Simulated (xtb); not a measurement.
Here is a job for xtb: BBr3 set to a quintet, an excited state (the ground state is a singlet), at a fixed geometry with boron slightly out of the plane of the bromines. xtb's default electronic smearing shares one hole equally between two degenerate orbitals here, so the result is an average over configurations, not a single quintet configuration.
```
$ xtb mol.xyz --gfn 1 --chrg 0 --uhf 4 --json

# file mol.xyz
4

B      0.01808306    -0.01978242    -0.03760993
Br    -1.50731106    -1.11118164    -0.13755349
Br     0.01971195     1.66670358    -0.86448993
Br     1.48501581    -0.55269588     1.00741627
```

Q: Estimate the Mulliken partial charges in atom order that xtb with GFN1-xTB returns for this input.

A: B1 0.08, Br2 -0.03, Br3 -0.03, Br4 -0.03

Q: Estimate the dipole moment that GFN1-xTB returns for this input.

A: 0.06 D

Q: What is the computed total energy (GFN1-xTB)?

A: -12.7370 Eh
